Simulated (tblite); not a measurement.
Compound: C₇H₈Cl (doublet state).
Bonds: C1–C2, C2–C3, C3–C4, C4–C5 (double), C5–C6, C6–C7 (double), C7–Cl8, C2–C7. Hydrogens: H9, H10, H11 on C1; H12, H13 on C3; H14 on C4; H15 on C5; H16 on C6.

The geometry is computed with GFN2-xTB (gas phase). This method treats the open shell by occupation alone, without spin polarisation.

(1) List the bond lengths, angles and torsions at this level.

## Answers

(1) 
```csv
bond,length (Å),order
C1–C2,1.493,single
C2–C3,1.497,single
C3–C4,1.489,single
C4=C5,1.354,double
C5–C6,1.404,single
C6=C7,1.401,double
C7–Cl8,1.739,single
C2–C7,1.363,single
"C1–H9, C1–H10, C1–H11",1.089,single
"C3–H12, C3–H13",1.102,single
C4–H14,1.079,single
C5–H15,1.080,single
C6–H16,1.076,single
```

Bonds in one row agree within 0.01 Å and their mean is given. Orders are formal, as drawn. A selection of angles:
```csv
angle,degrees
C1–C2–C3,117.7
C1–C2–C7,122.5
C3–C2–C7,119.8
C2–C3–C4,114.2
C3–C4–C5,122.2
C4–C5–C6,121.4
C5–C6–C7,119.0
C6–C7–Cl8,117.5
C2–C7–C6,123.4
C2–C7–Cl8,119.1
```

Torsions: C1–C2–C3–C4 180° (antiperiplanar); C2–C3–C4–C5 0° (synperiplanar); C3–C4–C5–C6 0° (synperiplanar); C4–C5–C6–C7 0° (synperiplanar); C5–C6–C7–Cl8 180° (antiperiplanar); C1–C2–C7–C6 180° (antiperiplanar).

The 6-membered ring C2–C3–C4–C5–C6–C7 has internal angles of 114.2° to 123.4° (sum 720°, against 720° for a flat polygon); it is planar, 0.00 Å rms from its mean plane, widest ring torsion 0°. C6 (carbon bonded to 2 C and H) is planar (angles 120.9°, 120.2° and 119.0°, sum 360.0°, 0.00 Å off the plane of its three neighbours). The C–C distances run from 1.354 Å (C4=C5, drawn double in a drawing that doesn't fit all lengths) to 1.497 Å (C2–C3, drawn single in a drawing that doesn't fit all lengths), a spread of 0.143 Å. C4 (carbon bonded to 2 C and H) is planar (angles 122.2°, 121.1° and 116.7°, sum 360.0°, 0.00 Å off the plane of its three neighbours). The 8 heavy atoms lie in one plane (0.001 Å rms). C5 (carbon bonded to 2 C and H) is planar (angles 121.4°, 120.1° and 118.4°, sum 360.0°, 0.00 Å off the plane of its three neighbours). Of the pairs four or more bonds apart, Cl8···H11 is among the closest relative to their van der Waals radii: 2.93 Å, 99 % of the sum of Bondi's values.

Point group: Cs (every atom within 0.08 Å of its image). Its GFN2-xTB frequencies are all real (lowest 39 cm⁻¹).

Wall time of the runs with 16 atoms in the input: GFN2-xTB geometry optimisation, 0.17 s; GFN2-xTB harmonic vibrations run, 0.55 s. They ran on one thread of Arm Neoverse V1. The times give a sense of scale, and aren't a controlled comparison. The hosts were shared, so the times are rough.
